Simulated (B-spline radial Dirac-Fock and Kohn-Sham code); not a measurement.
**How the binding energies of As⁴⁺ add up**

System: the As⁴⁺ ion in the configuration [Ar] 3d10 4s1, inside a Watson sphere of charge -4 and radius 2.2 Å (a model of the Madelung potential; inside it an electron's potential energy is raised by 26.2 eV); nuclear rms radius 4.0968 fm (A = 75).

Calculated with an atomic code on a B-spline grid, using ΔSCF Dirac-Fock with Breit, self-energy and vacuum polarisation, finite nucleus, configuration average. Electron correlation is not included. Energies are counted from the vacuum level. Subshells whose hole state is unreliable or did not converge are left out.

All terms are in eV, carry their sign (relaxation lowers the binding energy) and add up to the binding energy; ⟨r⟩ is the mean radius of the orbital in the initial state.

```csv
subshell,−ε (Koopmans),relaxation,Gaunt,retardation,self-energy,vacuum polarisation,binding energy,⟨r⟩ (bohr)
K (1s),11976.8,-47.86,-17.86,1.20,-8.96,0.88,11904.2,0.045
L1 (2s),1597.4,-22.81,-1.28,0.04,-0.96,0.09,1572.5,0.202
L2 (2p1/2),1423.7,-24.91,-2.42,0.26,0.11,-0.01,1396.7,0.175
L3 (2p3/2),1386.7,-24.50,-1.69,0.28,0.03,-0.01,1360.8,0.178
M2 (3p1/2),189.1,-4.79,-0.27,0.03,0.02,0.00,184.1,0.608
M3 (3p3/2),183.8,-4.61,-0.17,0.03,0.01,0.00,179.1,0.618
M4 (3d3/2),80.85,-4.52,-0.02,0.00,0.01,0.00,76.32,0.658
M5 (3d5/2),80.05,-4.45,0.02,0.00,0.01,0.00,75.62,0.663
N1 (4s),35.62,-0.11,-0.02,0.00,-0.02,0.00,35.48,1.712
```

For the deepest level, K (1s), the Breit terms make up -0.140 % of the binding energy, QED -0.068 % and orbital relaxation -0.402 %.

Spin-orbit splittings: 2p 35.88 eV, 3p 5.07 eV, 3d 0.69 eV.
